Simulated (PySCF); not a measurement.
## Computed vibrations of Ce(HCOO)3

Ce(HCOO)3 (singlet in the valence; each metal's 4f electrons, 1 of them, lie in its core potential, out of spins and levels). PySCF 2.14.0, RKS PBE0, Ce lcecp-1-SVP with ECP47, O def2-SVP, C def2-SVP, H def2-SVP; non-relativistic Hamiltonian with scalar-relativistic core potentials where named; density fitting; no spin-orbit coupling. Central differences of gradients.

```xyz
13

Ce    0.0000    0.0000    0.0000
O     2.1881    0.1274    1.0932
O     2.1881   -0.1275   -1.0932
C     2.8011    0.0000    0.0000
H     3.9121    0.0000    0.0000
O    -1.2044    1.8313    1.0932
O    -0.9837    1.9587   -1.0932
C    -1.4006    2.4259    0.0000
H    -1.9561    3.3880    0.0000
O    -0.9837   -1.9587    1.0932
O    -1.2045   -1.8313   -1.0932
C    -1.4006   -2.4259    0.0000
H    -1.9561   -3.3880    0.0000
```

Run from Python with OMP_NUM_THREADS=4. Where DIIS fails, smearing, a level shift and second-order steps follow.
It took 2.5 min on 4 threads of Arm Neoverse V1 (shared host).

Q: What are the harmonic wavenumbers and infrared intensities?

A: Modes are labelled in D3; negative numbers are unstable modes, those under 60 cm⁻¹ near the noise; a finer grid moves soft modes by up to 10 cm⁻¹.
```csv
cm⁻¹,km/mol,symmetry
46,8.4,a2
49,0.0,a1
60,0.0,e
60,0.0,e
64,0.5,e
64,0.5,e
215,2.9,a2
249,12.1,e
249,12.1,e
253,10.2,a2
264,2.9,e
264,2.9,e
291,0.0,a1
327,149.9,e
327,149.9,e
823,128.2,e
823,128.2,e
836,0.0,a1
1087,0.3,e
1087,0.3,e
1088,0.0,a2
1352,1.1,e
1352,1.1,e
1354,147.1,a2
1438,248.7,e
1438,248.7,e
1444,0.0,a1
1657,7.4,e
1657,7.4,e
1675,1063.5,a2
3064,126.2,e
3064,126.2,e
3066,0.0,a1
```

Q: Is this a minimum?

A: Yes, within the noise of the softest modes. Ideal gas at 298.15 K and 1 bar: S = 476.8 J/(mol K), Cp = 162.3 J/(mol K), H − H(0 K) = 34.6 kJ/mol (rigid rotor, harmonic modes, spin degeneracy alone, that of the 4f electrons in the core included; the modes under 60 cm⁻¹ make these uncertain).

An lcecp potential fixes the number of 4f electrons, so in runs with it no electron can move into or out of that shell.
